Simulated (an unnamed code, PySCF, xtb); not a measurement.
Process, species as SMILES: C1[CH-]C=1C -> CC1=[C-]C1
Each species is optimised on its own at B3LYP-D3(BJ) (unnamed code; def2-TZVP, def2-SVP for the largest), one conformer. At least one Hartree-Fock reference is unstable in the largest basis.

Wanted: isomerisation energy (electronic energy difference), in eV. Conventions: valence correlation only, UHF/UKS for unpaired electrons, spin-orbit terms neglected. Non-relativistic. Anions need diffuse functions: plain sets have none, and the def2-D sets add few, on some elements no p functions. Basis-set limits of correlation are two-point, X^-3; Hartree-Fock from the larger set. The bracket is a focal-point correction in the basis named.

```csv
level,program,isomerisation energy (eV)
GFN2-xTB,xtb,-1.51
HF/6-31G*,unnamed code,-1.99
HF/aug-cc-pVTZ,unnamed code,-1.70
SVWN5/def2-TZVPD,unnamed code,?
r2SCAN-D4/def2-TZVPD,unnamed code + dftd4,?
r2SCAN0-D4/def2-TZVPD,unnamed code + dftd4,-1.56
M06-2X/def2-TZVPD,PySCF,?
LC-wPBE/def2-TZVPD,unnamed code,-1.61
B2GP-PLYP-D3(BJ)/def2-TZVPD,unnamed code + dftd3,-1.51
B2GP-PLYP-D4/def2-TZVPD,unnamed code + dftd4,-1.51
MP2/cc-pVTZ,unnamed code,-1.61
CCSD/cc-pVDZ,unnamed code,-1.74
CCSD/cc-pVQZ,unnamed code,?
CCSD(T)/cc-pVQZ,unnamed code,-1.55
"RI-MP2/CBS(aug-cc-pVTZ,aug-cc-pVQZ)+[CCSD(T)-MP2]/aug-cc-pVTZ",unnamed code,?
```

Q: What belongs in the gaps?

A: 
- SVWN5/def2-TZVPD, isomerisation energy (eV): -1.37
- r2SCAN-D4/def2-TZVPD, isomerisation energy (eV): -1.48
- M06-2X/def2-TZVPD, isomerisation energy (eV): -1.57
- CCSD/cc-pVQZ, isomerisation energy (eV): -1.60
- RI-MP2/CBS(aug-cc-pVTZ,aug-cc-pVQZ)+[CCSD(T)-MP2]/aug-cc-pVTZ, isomerisation energy (eV): -1.45
